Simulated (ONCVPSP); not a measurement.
## Pu: excitation energies, all-electron against ONCV

ONCVPSP 4.0.1 input, shortened (lines: element, Z, core and valence counts, functional; n l f; lmax; l rc ep ncon nbas qcut; lloc lpopt rc5 dvloc0; l nproj debl; icmod fcfact rcfact), PBE, fully relativistic:

```
  Pu 94.00   13    5        4      upf
    1    0    2.00
    2    0    2.00
    2    1    6.00
    3    0    2.00
    3    1    6.00
    3    2   10.00
    4    0    2.00
    4    1    6.00
    4    2   10.00
    4    3   14.00
    5    0    2.00
    5    1    6.00
    5    2   10.00
    5    3    6.00
    6    0    2.00
    6    1    6.00
    7    0    1.75
    7    1    0.25
    3
    0    2.20    0.00    5    8    5.20
    1    3.35    0.00    3    7    4.70
    2    3.60    0.05    4    8    2.60
    3    1.25    0.00    5    9   10.40
    4    5    1.00    3.00
    0    2    2.20
    1    3    1.10
    2    2    3.10
    3    2    1.20
    3    2.75    1.75
```

Open shells are filled in proportion to 2j + 1.

In the d channel the program set the typed energies aside and used -0.054, 3.046 Ha (j = l + 1/2; the other j can differ).

Energies are relative to the spin-unpolarised reference configuration 5f6 6s2 6p6 7s1.75 7p0.25; without spin polarisation the order of configurations can differ from experiment. Not all tests gave a result: 1 of 4 tests not solved or not reliable.

```tsv
valence configuration	charge	ΔE all-electron (eV)	error AE − PS (meV)
5f6 6s2 6p6 7s2 7p0	0	-0.718	-1.0
5f6 6s2 6p6 7s1 7p0	+1	5.634	+0.5
5f6 6s2 6p5 7s2 7p0	+1	27.142	-51
```

Note: ghosts flagged at negative energy: s at -341.1 eV, p3/2 at -73.8 eV, d5/2 at -36.2 eV, f7/2 at -12356.6 eV, p1/2 at -24.8 eV and 1 more; GHOST(+) flagged for d5/2 at 89.6 eV, d3/2 at 91.8 eV, d3/2 at 159.6 eV, d5/2 at 485.8 eV, d3/2 at 490.1 eV. A true bound ghost makes a file unfit for plane-wave use.

The ONCVPSP run behind this took 12 s of wall time on one thread (processor not recorded).
